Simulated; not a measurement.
The numbers below are computed, except where a source is named.
Polarisability of the uranium ion U+, [Rn] 5f3 7s2, at imaginary frequency. Level of theory: scalar-relativistic Kohn-Sham, LB94 model potential, spin-unpolarised, spherical densities, finite nucleus; Fermi nuclear charge, rms radius 5.8571 fm (a radial shooting solver on a logarithmic mesh with Libxc functionals). Response by self-consistent Sternheimer equations with the Hartree and adiabatic LDA kernel, the relativistic mass of each level held fixed and spin-orbit coupling left out.

w (hartree),alpha1(iw) (bohr^3)
0.00266,66.60
0.0143,66.31
0.0360,64.77
0.0697,60.26
0.118,51.45
0.186,39.39
0.280,27.51
0.413,18.37
0.605,12.16
0.892,7.956
1.35,4.943
2.12,2.781
3.59,1.345
6.94,0.4992
17.5,0.1122

Static values: alpha1 = 66.61 bohr^3 (9.871 angstrom^3; uncoupled 125.0).

Cost: the calculation behind this took 0.87 s of wall time on one thread (processor not recorded).
